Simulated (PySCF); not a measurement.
A series of related molecules.

All values: CAM-B3LYP/def2-SVPD (PySCF) at GFN2-xTB geometries, gas phase, one conformer each. Core orbitals are frozen in the response; Δα² is half the sum of the squared differences of the principal polarisabilities.

(1) Rank by HOMO–LUMO gap, highest first.
A. `C=C/C(CC)=N\N=C`
B. `C=CC(C=C)=NN=C`
C. `C=C/C(=N/N=C)C(F)(F)F`

(2) Rank by HOMO energy, lowest first.
A. `C=C/C(C)=N/N=C`
B. `C=CC(C=C)=NN=C`
C. `FC(F)(F)/C(C=C)=N\N=C`

(3) Rank by polarisability anisotropy Δα, lowest first.
A. `[CH2:1]=[CH:2]/[C:3]([CH2:4][CH3:5])=[N:6]\[N:7]=[CH2:8]` with C1–C2–C3–C4 167°, C2–C3–C4–C5 -72°, C3–N6–N7–C8 -107°
B. `[CH2:1]=[CH:2]/[C:3]([CH3:4])=[N:5]/[N:6]=[CH2:7]` with C1–C2–C3–C4 -4°, C3–N5–N6–C7 104°
C. `[CH2:1]=[CH:2][C:3]([CH:4]=[CH2:5])=[N:6][N:7]=[CH2:8]` with C1–C2–C3–C4 -175°, C2–C3–C4–C5 12°, C3–N6–N7–C8 104°
D. `[CH2:1]=[CH:2]/[C:3](=[N:4]/[N:5]=[CH2:6])[C:7]([F:8])([F:9])[F:10]` with C1–C2–C3–N4 1°, C3–N4–N5–C6 -108°

Results:

(1) A (7.60 eV), C (7.28 eV), B (6.86 eV).

(2) C (-8.14 eV), A (-7.70 eV), B (-7.43 eV).

(3) A (8.06 Å³), D (10.20 Å³), C (11.01 Å³), B (12.83 Å³).

All values together:

| SMILES | change | formula | μ (D) | HOMO (eV) | LUMO (eV) | α (Å³) | Δα (Å³) | electrons | α per electron (Å³) |
| --- | --- | --- | --- | --- | --- | --- | --- | --- | --- |
| C=C/C(CC)=N\N=C | parent | C6H10N2 | 1.55 | -7.73 | -0.12 | 14.16 | 8.06 | 60 | 0.236 |
| C=C/C(=N/N=C)C(F)(F)F | C2H5 replaced by CF3 | C5H5F3N2 | 1.97 | -8.14 | -0.86 | 13.21 | 10.20 | 76 | 0.174 |
| C=C/C(C)=N/N=C | C2H5 replaced by CH3 | C5H8N2 | 1.82 | -7.70 | 0.00 | 13.21 | 12.83 | 52 | 0.254 |
| C=CC(C=C)=NN=C | C2H5 replaced by vinyl | C6H8N2 | 1.53 | -7.43 | -0.56 | 15.11 | 11.01 | 58 | 0.260 |

Conformers: `[CH2:1]=[CH:2]/[C:3]([CH2:4][CH3:5])=[N:6]\[N:7]=[CH2:8]` with C1–C2–C3–C4 167°, C2–C3–C4–C5 -72°, C3–N6–N7–C8 -107°; `[CH2:1]=[CH:2]/[C:3](=[N:4]/[N:5]=[CH2:6])[C:7]([F:8])([F:9])[F:10]` with C1–C2–C3–N4 1°, C3–N4–N5–C6 -108°; `[CH2:1]=[CH:2]/[C:3]([CH3:4])=[N:5]/[N:6]=[CH2:7]` with C1–C2–C3–C4 -4°, C3–N5–N6–C7 104°; `[CH2:1]=[CH:2][C:3]([CH:4]=[CH2:5])=[N:6][N:7]=[CH2:8]` with C1–C2–C3–C4 -175°, C2–C3–C4–C5 12°, C3–N6–N7–C8 104°.

**Question.** Give the shifts from the parent, `C=C/C(CC)=N\N=C`.

**Answer.** 
| SMILES | change in μ (D) | change in HOMO (eV) | change in LUMO (eV) | change in mean α (Å³) |
| --- | --- | --- | --- | --- |
| C=C/C(=N/N=C)C(F)(F)F | +0.42 | -0.41 | -0.74 | -0.95 |
| C=C/C(C)=N/N=C | +0.27 | +0.03 | +0.12 | -0.95 |
| C=CC(C=C)=NN=C | -0.02 | +0.30 | -0.44 | +0.95 |

Run times: 4 timed runs behind this (TDDFT CAM-B3LYP/def2-SVPD; inputs of 15 to 18 atoms) took 48 to 79 s of wall time each, on one thread of various Arm Neoverse and Intel Xeon processors. The hosts were shared with other jobs, which can slow a run.
